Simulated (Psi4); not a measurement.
C4H5 (SMILES C1=CC[CH-]1), charge -1, singlet, at a GFN2-xTB geometry (a gas-phase anion, which may not be bound at this level).

Input for Psi4:
```
memory 2 GB

molecule {
-1 1
C    -0.00335947   -0.71313637    0.73014498
C     0.05807930    0.67991703    0.79159473
C    -0.05867858   -0.80712934   -0.66134835
C     0.00338121    0.71775244   -0.73487114
H    -0.00697050   -1.47967539    1.51496629
H    -0.48704778    1.36116449    1.45853372
H     0.48642934   -1.49244489   -1.32412223
H     0.89376966    1.13784104   -1.23176299
H    -0.88271553    1.20869220   -1.17073608
}

set {
  basis 6-31g*
}

energy('blyp')
print_variables()
```

Question: What number of basis functions does BLYP/6-31G* (Psi4) give?

Answer: 70

Question: Estimate the nuclear repulsion energy that BLYP/6-31G* returns for this input.

Answer: 106.2474 Eh

The nuclear repulsion energy follows from the nuclear charges and positions alone, whatever the functional and basis.
